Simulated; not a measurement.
Reaction (formal exchange of groups at the In–N bond): `[NH2][In]([NH2])[Cl]` + `O=C(S)O[SiH3]` → `[NH2][In]([Cl])[O][SiH3]` + `NC(=O)S`

Program: an electronic-structure code. Geometries: PBE0-D4/def2-TZVP. ΔE: electronic, gas phase. CCSD(T)/CBS is the MP2 limit (def2-TZVPP, def2-QZVPP) plus CCSD(T) − MP2 in def2-TZVPP, frozen cores. Functionals use def2-TZVPP. Elements past krypton have def2 core potentials. For In outer-core shells are correlated without core-valence functions, which leaves a few kJ/mol of doubt a bond. One conformer a species, not always the lowest.

| level | ΔE (kcal/mol) | difference from CCSD(T)/CBS |
| --- | --- | --- |
| LDA (SPW92) | -8.2 | 1.4 |
| PBE-D4 | -9.3 | 0.3 |
| revPBE-D4 | -9.3 | 0.3 |
| BHLYP-D4 | -11.0 | -1.4 |
| ωB97X-V | -9.4 | 0.2 |
| PBE0 | -9.8 | -0.2 |
| RPA@PBE/def2-TZVPP | -8.3 | 1.3 |
| CCSD(T)/def2-SVP | -9.9 | -0.3 |
| CCSD/def2-TZVPP | -9.2 | 0.4 |
| HF/CBS(def2) | -12.2 | -2.6 |
| CCSD(T)/CBS | -9.6 | 0 |

Largest T1 diagnostic among the species: 0.015.

Leaving LDA and LC-ωPBE aside and taking each functional with its dispersion term where it has one, the values, not all of them listed here, spread over 2.2 kcal/mol, from B97M-V to ωB97M-V. LDA lies +1.2 kcal/mol from PBE without D4. In def2-TZVPP, CCSD(T) changes the Hartree–Fock value by +3.0 kcal/mol (the triples alone add +0.4 kcal/mol) and MP2 changes it by +2.6 kcal/mol.

CCSD(T)/CBS has its own doubt, a few kJ/mol and more with outer-core shells, so smaller differences from it don't rank the levels.

Wall times of runs on species here (7 to 10 atoms): revPBE-D4/def2-TZVPP single point (4 runs), 1.4 to 2.7 s each; BHLYP-D4/def2-TZVPP single point (4 runs), 1.9 to 4.8 s each; wB97M-V/def2-TZVPP single point (4 runs), 7 to 16 s each; PBE0-D4/def2-TZVP vibrational analysis (4 runs), 62 s to 3.5 min each. They ran on 2 to 4 threads of various Arm Neoverse processors. The hosts were shared with other jobs. The program was a development build.
